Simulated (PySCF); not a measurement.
bifluoride (F2H), SMILES F.[F-] (of its parts, which are bonded in the computed structure), charge -1, multiplicity 1.

Coordinates come from a B3LYP-D3(BJ)/def2-TZVPD optimisation.

Two levels are set side by side: PBE/def2-TZVPD (PySCF) and ωB97X/def2-TZVPD (PySCF). Same geometry, gas phase. Differences are taken from unrounded values.

| quantity | ωB97X |
|---|---|
| orbital gap (eV) | 12.84 |
| highest occupied level (eV) | -5.51 |
| lowest empty level (eV) | 7.33 |
| mean polarisability (bohr³) | 16.5 |

What does PBE give, and how far is it from ωB97X? (Estimate from the structure and the level; the computed values follow.)


| quantity | PBE | PBE minus ωB97X |
|---|---|---|
| orbital gap (eV) | 6.44 | -6.40 |
| highest occupied level (eV) | -1.01 | 4.50 |
| lowest empty level (eV) | 5.42 | -1.91 |
| mean polarisability (bohr³) | 18.2 | 1.7 |

PBE's occupied levels lie high since its potential decays too fast outside the molecule; exact exchange lowers them and widens the gap. Loosely held outer electrons make PBE densities more polarisable. Differences between two approximate levels are no errors against the true value.

Rough cost on one machine, each run with all the roots and properties that it gave: ωB97X against PBE within a factor of 2.
